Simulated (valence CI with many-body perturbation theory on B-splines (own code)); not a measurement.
Pa XI in three bases

Calculated by configuration interaction combined with many-body perturbation theory (CI+MBPT): three valence electrons over a frozen Dirac-Fock core [Xe] 4f14 5d10, a basis of 7 s, 7 p, 7 d, 7 f, 4 g, 2 h functions for each j, with the one-electron correlation potential Σ1 (screened to all orders), the two-electron term Σ2, the three-electron term Σ3, Breit, model QED; selected single and double excitations, second order for the rest, scaled by the run's own slope (own B-spline code, finite nucleus).

No measured levels were compared; by estimate levels hold to about 250 cm⁻¹ or 0.2 % of their energy and the worst to 1 %, as in measured heavy ions of charge 2 to 7; those with d or f electrons hold less well.

The reference run has the lowest level (6s^2 6p1/2) J=1/2 and an ionisation energy of 153.911 eV. Its largest variational space holds 10160 state functions.

Levels are named by their leading jj configuration (3d3/2^4 stands for four electrons in 3d with j = 3/2), which in mixed levels can hold well under half, so a name can repeat and another be missing. Letters in brackets count levels of one name in rising energy.

Changed runs:
A. basis 5 s, 5 p, 5 d, 5 f, 2 g
B. basis 4 s, 4 p, 4 d, 4 f

Excitation energies of the reference run in cm⁻¹, and shifts in cm⁻¹:

| Level | Reference | A | B |
| --- | --- | --- | --- |
| (6s^2 6p3/2) J=3/2 | 100505 | -17 | -55 |
| (5f5/2 6s^2) J=5/2 | 157025 | +385 | +1806 |
| (6s 6p1/2^2) J=1/2 | 162823 | -44 | -117 |
| (5f7/2 6s^2) J=7/2 | 164216 | +383 | +1782 |
| (6s 6p1/2 6p3/2) J=3/2 [a] | 241753 | -133 | -432 |
| (6s 6p1/2 6p3/2) J=5/2 | 255761 | -69 | -228 |
| (6s 6p1/2 6p3/2) J=3/2 [b] | 274247 | +1.0 | +36 |
| (6s 6p1/2 6p3/2) J=1/2 | 280630 | +42 | +246 |
| (5f5/2 6s 6p1/2) J=5/2 [a] | 298363 | +184 | +651 |
| (5f7/2 6s 6p1/2) J=7/2 [a] | 306624 | +233 | +926 |
| (5f7/2 6s 6p1/2) J=7/2 [b] | 311966 | +268 | +1008 |
| (5f5/2 6s 6p1/2) J=3/2 | 312135 | +250 | +934 |
| Ionisation energy (eV) | 153.911 | -0.020 | -0.057 |

Run times: 3 timed runs behind this needed 1.8 to 2.4 min of wall time each, on one thread of Arm Neoverse N1. The hosts were shared with other jobs, which can slow a run.
